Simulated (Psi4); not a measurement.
hydrogen peroxide (H2O2), singlet, at a GFN2-xTB geometry that is trans-planar (C2h); the real molecule's minimum is twisted about the O–O bond (C2).

Here is a job for Psi4.
```
memory 2 GB

molecule mol {
0 1
  O    -0.023120    0.709965   -0.012564
  O     0.023120   -0.709965    0.012564
  H     0.913898    0.942485   -0.032627
  H    -0.913898   -0.942485    0.032627
}

set basis 6-31g
set reference rhf
set freeze_core true

energy('mp2')
print_variables()
```

What does this run give for the number of basis functions, MP2 correlation energy, total energy?


```json
{
 "number_of_basis_functions": "22",
 "MP2 correlation energy": "-0.2506 Eh",
 "total_energy": "-150.959152 Ha"
}
```
